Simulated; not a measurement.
Reaction (ligand exchange at the Al–O bond): `O[Si](O)(O)[O][AlH2]` + `NC(O)=S` → `NC(=S)[O][AlH2]` + `O[Si](O)(O)O`

Program: an electronic-structure code. Geometries: PBE0-D4/def2-TZVP. ΔE: electronic, gas phase. CCSD(T)/CBS is the MP2 limit (def2-TZVPP, def2-QZVPP) plus CCSD(T) − MP2 in def2-TZVPP, frozen cores. This one scheme is used for every species. One conformer a species, not always the lowest.

```json
{"species": "`O[Si](O)(O)[O][AlH2]`", "HF/CBS(def2) energy (Eh)": "-833.70336"}
{"species": "`NC(O)=S`", "HF/CBS(def2) energy (Eh)": "-566.57962"}
{"species": "`NC(=S)[O][AlH2]`", "HF/CBS(def2) energy (Eh)": "-809.12627"}
{"species": "`O[Si](O)(O)O`", "HF/CBS(def2) energy (Eh)": "-591.13401"}
```

Task: Work out ΔE.

Result: ΔE = (-809.12627) + (-591.13401) − (-833.70336) − (-566.57962) = 0.02270 Eh = +59.6 kJ/mol. CCSD(T)/CBS gives +53.3 kJ/mol.

Largest T1 diagnostic among the species: 0.017.

In def2-TZVPP, CCSD(T) changes the Hartree–Fock value by −5.4 kJ/mol (the triples alone add −1.2 kJ/mol) and MP2 changes it by −4.7 kJ/mol.

Wall-clock times of runs on species here (7 to 11 atoms): PBE0-D4/def2-TZVPP single point (4 runs), 2 to 7 s each; PBE0-D4/def2-TZVP vibrational analysis (3 runs), 78 s to 6 min each. They ran on 2 to 4 threads of various AMD EPYC and Arm Neoverse processors (where recorded). Some hosts were shared, and the program was a development build.
